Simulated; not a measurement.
Problem. Coherent X-ray form factor from a spherical all-electron density. Method: scalar-relativistic Kohn-Sham, BLYP, spin-polarised, spherical densities, finite nucleus; Fermi nuclear charge, rms radius of each element as measured or else 0.836 A^(1/3) + 0.57 fm; computed with a radial shooting solver on a logarithmic mesh with Libxc functionals.

| sin(theta)/lambda (1/angstrom) | f0 (electrons) |
|---|---|
| 0.05 | 62.842 |
| 0.1 | 62.372 |
| 0.15 | 61.603 |
| 0.2 | 60.556 |
| 0.25 | 59.258 |
| 0.3 | 57.742 |
| 0.4 | 54.199 |
| 0.5 | 50.223 |
| 0.6 | 46.086 |
| 0.8 | 38.144 |
| 1 | 31.390 |
| 1.25 | 24.978 |
| 1.5 | 20.563 |
| 2 | 15.650 |

The species is in the configuration that NIST lists as its ground one. Which atom or ion scatters so?

Solution. The polonium ion Po21+, [Kr] 4d10 4f14 5s2 5p1. Extrapolating in s^2 from the first two rows gives f0(0) = 63.0, near the electron count 63; among species with that count, the fall with angle is slower the higher Z, and the table is that of Z = 84.

Run time: the calculation behind this took 0.27 s on one thread (processor not recorded).
